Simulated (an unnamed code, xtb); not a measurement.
One start relaxed at several levels (xtb for GFN2-xTB, else the unnamed code in def2-TZVP; the unnamed code runs unrestricted): H8NSi3 (intended: SMILES [SiH2]N([SiH3])[SiH3]), every atom displaced at random, sigma 0.10 A.

```xyz
12

Si    -1.1023    -1.1227     1.3138
N     -0.2146    -0.0100     0.0056
Si     1.3954    -0.5079    -0.3503
Si    -0.8657     1.3435    -0.6667
H     -1.0372    -2.4432     0.8201
H     -0.4231    -0.8940     2.8742
H      1.4128    -0.9190    -1.7520
H      1.9645    -1.5308     0.4490
H      2.2095     0.7869    -0.2649
H     -0.4394     2.4987    -0.2312
H     -2.3155     1.3751    -0.1704
H     -0.5845     1.4234    -2.0272
```
Charge 0, spin multiplicity 2.

Bonds are judged by distance (1.2 times the sum of covalent radii, 1.32 for bridging hydrogen, 1.5 where pieces are held stiffly; atoms across a flat four-ring of two O, N, S or halogen bridges, and doubly bridged s-block atoms, are not joined).

The multiplicity alone is fixed; the levels may sit in different spatial states.

```json
[
 {"level": "GFN2-xTB", "first stationary point": "minimum", "lowering from it (kcal/mol)": "0.0", "final structure": "same bonds", "point group": "C1", "N–Si bonds (Å)": "1.741 to 1.748", "Si–H bonds (Å)": "1.460 to 1.467", "lowest mode (cm⁻¹)": "32", "rough cost (core-s, shared machine)": "-"},
 {"level": "PBE", "first stationary point": "minimum", "lowering from it (kcal/mol)": "0.0", "final structure": "same bonds", "point group": "C1", "N–Si bonds (Å)": "1.753 to 1.757", "Si–H bonds (Å)": "1.495 to 1.505", "lowest mode (cm⁻¹)": "72", "rough cost (core-s, shared machine)": "600"},
 {"level": "PBE0", "first stationary point": "minimum", "lowering from it (kcal/mol)": "0.0", "final structure": "same bonds", "point group": "C1", "N–Si bonds (Å)": "1.737 to 1.742", "Si–H bonds (Å)": "1.486 to 1.494", "lowest mode (cm⁻¹)": "78", "rough cost (core-s, shared machine)": "1000"}
]
```

GFN2-xTB: This xTB method has no spin polarisation; the multiplicity only sets the occupations.
PBE, PBE0: At the end point <S²> = 0.75.
